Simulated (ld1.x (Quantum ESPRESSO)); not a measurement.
## Pseudopotential generation for Hf (Z = 72): ultrasoft, PBE, scalar-relativistic.

* Element: hafnium
* Generator: ld1.x (Quantum ESPRESSO) 7.5
* Type: ultrasoft
* Functional: PBE
* Relativity: scalar-relativistic
* Frozen core: [Kr] 4d10
* Valence charge: 26
* Reference configuration: 4f14 5s2 5p6 5d2.5 6s1.5 6p0
* Partial waves: 5s (bound): rcut 1.45, rcutus 1.60 bohr; 6s (bound): rcut 1.45, rcutus 1.60 bohr; 5p (bound): rcut 1.85, rcutus 2.20 bohr; 6p (bound, empty): rcut 1.85, rcutus 2.20 bohr; 5d (bound): rcut 2.55, rcutus 2.95 bohr; 5d channel at 3.05 Ry: rcut 2.55, rcutus 2.95 bohr; 4f (bound): rcut 0.70, rcutus 0.85 bohr; 4f channel at -0.75 Ry: rcut 0.70, rcutus 0.85 bohr
* Local potential: all-electron potential smoothed inside 1.25 bohr (lloc = -2)
* Core correction: none
* Augmentation charge: PSQ, inside the norm-conserving radii

All-electron outer shells of the reference configuration (PBE, scalar-relativistic, ld1.x):

| shell | level (eV) | outermost node (bohr) | outermost maximum (bohr) |
| --- | --- | --- | --- |
| 4p | -378.34 | 0.25 | 0.46 |
| 4d | -205.93 | 0.23 | 0.47 |
| 5s | -66.26 | 0.55 | 1.01 |
| 5p | -34.88 | 0.60 | 1.16 |
| 4f | -16.09 | – | 0.45 |
| 6s | -4.90 | 1.37 | 2.93 |
| 5d | -2.30 | 0.67 | 1.71 |
| 6p | -1.32 | 1.67 | 4.15 |

Problem. Does the generator finish with these settings?

Solution. Yes, a potential is produced and its reference levels are reproduced.

Problem. Is the overlap operator S = 1 + Σ q|β⟩⟨β| positive definite (Bessel basis up to 400 Ry)?

Solution. No: its lowest eigenvalue is -0.102, in the p channel, so the generalised eigenproblem breaks down once the basis is large enough.

Problem. Tests: 4f14 5s2 5p6 5d2 6s2 6p0; 4f14 5s2 5p6 5d2 6s1 6p0; 4f14 5s2 5p6 5d2 6s0 6p0; 4f14 5s2 5p6 5d0 6s0 6p0; 4f14 5s2 5p6 5d2 6s0 6p1; 4f14 5s2 5p5 5d2 6s2 6p0; 4f14 5s2 5p6 5d3 6s1 6p0. Which has the largest error in its energy relative to the reference configuration, and how large is it?

Solution. 4f14 5s2 5p6 5d0 6s0 6p0, with +529 meV (all-electron minus pseudo) on +75.55 eV.

The ghost test of this file was not conclusive. Its overlap operator is not positive definite in a basis up to 400 Ry (lowest eigenvalue p -0.10), so the file is unfit for use: the generalised eigenproblem breaks down once the basis is large enough, and its test numbers describe a broken file.

Timing: the run behind this took 2.4 s of wall time on one thread (processor not recorded).
